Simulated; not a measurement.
Program: an electronic-structure code. Geometries: PBE0-D4/def2-TZVP. ΔE: electronic, gas phase. CBS: MP2 limit from def2 TZ/QZ plus the TZ coupled-cluster correction, frozen cores. This one scheme is used for every species. Functionals use def2-TZVPP. HSE06 is defined as in plane-wave codes. One conformer a species, not always the lowest.

Consider the substitution at a C–C bond: `CN(C)CCCN` + H–F → `CN(C)CF` + `CCN`.

`CN(C)CCCN`:

Z-matrix (Å, degrees):
```
C
N 1 1.442
H 1 1.106 2 112.9
H 1 1.092 2 109.8 3 120.7
H 1 1.093 2 109.9 3 -120.3
C 2 1.451 1 111.5 3 -63.3
C 2 1.442 1 110.9 3 63.0
C 6 1.520 2 113.1 1 -160.8
H 6 1.092 2 107.7 1 -42.0
H 6 1.107 2 111.1 1 75.1
H 7 1.092 2 109.8 1 57.0
H 7 1.107 2 112.6 1 -63.3
H 7 1.091 2 110.8 1 175.7
C 8 1.520 6 112.7 2 63.8
H 8 1.097 6 108.3 2 -174.9
H 8 1.094 6 110.9 2 -59.1
N 14 1.457 8 110.6 6 64.7
H 14 1.093 8 108.2 6 -53.3
H 14 1.101 8 109.2 6 -169.7
H 17 1.011 14 110.9 8 -169.1
H 17 1.013 14 110.5 8 72.5
```

H–F:

```xyz
2

F    -0.327   -0.187   -0.264
H     0.327    0.187    0.264
```

`CN(C)CF`:

Z-matrix (Å, degrees):
```
C
N 1 1.446
H 1 1.099 2 113.0
H 1 1.092 2 109.6 3 120.9
H 1 1.093 2 109.5 3 -120.7
C 2 1.446 1 113.3 3 62.2
C 2 1.396 1 115.3 3 -73.6
H 6 1.092 2 109.5 1 58.5
H 6 1.092 2 109.6 1 176.9
H 6 1.099 2 113.0 1 -62.2
F 7 1.414 2 113.6 1 67.5
H 7 1.092 2 110.3 1 -174.0
H 7 1.092 2 110.3 1 -51.0
```

`CCN`:

Cartesian coordinates in Å:
```
C 0.992 -0.167 -0.372
C -0.222 0.598 0.132
N -1.379 -0.211 0.479
H 1.819 0.508 -0.612
H 0.750 -0.734 -1.276
H 1.347 -0.876 0.381
H -0.538 1.326 -0.623
H 0.052 1.184 1.015
H -1.137 -0.880 1.200
H -1.685 -0.749 -0.323
```

Problem. Is it downhill or uphill in electronic energy at CCSD(T)/CBS, and by how much? (An estimate is asked.)

Solution. The program gave: Uphill: ΔE = +18.9 kJ/mol.

Problem. What do these levels give: r2SCAN0-D4, HSE06-D4, CAM-B3LYP-D4, ωB97X-V, PBE-QIDH, BLYP, CAM-B3LYP, CCSD(T)/def2-SVP, MP2/def2-TZVPP, CCSD/def2-TZVPP, CCSD(T)/def2-TZVPP, HF/CBS(def2)? (Estimate.)

Solution. The calculation gave: r2SCAN0-D4 5.1, HSE06-D4 8.2, CAM-B3LYP-D4 -2.0, ωB97X-V 1.6, PBE-QIDH 13.0, BLYP -23.9, CAM-B3LYP -11.7, CCSD(T)/def2-SVP 7.0, MP2/def2-TZVPP 26.1, CCSD/def2-TZVPP 12.6, CCSD(T)/def2-TZVPP 15.7, HF/CBS(def2) -18.5 kJ/mol.

Largest T1 diagnostic among the species: 0.011.

At CCSD(T), def2-SVP lies −12.0 kJ/mol from the extrapolated value and def2-TZVPP −3.2 kJ/mol. In def2-TZVPP, CCSD(T) changes the Hartree–Fock value by +34.2 kJ/mol (the triples alone add +3.2 kJ/mol) and MP2 changes it by +44.6 kJ/mol. Leaving LDA and LC-ωPBE aside and taking each functional with its dispersion term where it has one, the values, not all of them listed here, spread over 16.8 kJ/mol, from BLYP-D4 to PBE-QIDH. LDA lies +17.9 kJ/mol from PBE without D4.

Wall-clock times of runs on species here (2 to 21 atoms): BLYP-D4/def2-TZVPP single point (4 runs), 0.15 to 1.9 s each on 2 to 4 threads, plus one NVIDIA H100 GPU for one of the runs; r2SCAN0-D4/def2-TZVPP single point (4 runs), 0.45 to 3.7 s each on 2 to 4 threads, plus one NVIDIA H100 GPU for one of the runs; wB97X-V/def2-TZVPP single point (4 runs), 0.4 to 6.5 s each on 2 to 4 threads, plus one NVIDIA H100 GPU for one of the runs; PBE0-D4/def2-TZVP vibrational analysis (3 runs), 1.2 s to 2.2 min each on 2 to 4 threads. They ran on AMD EPYC 7R13 or Arm Neoverse V2 (where recorded). Some hosts and some GPUs were shared with other jobs. The program was a development build.
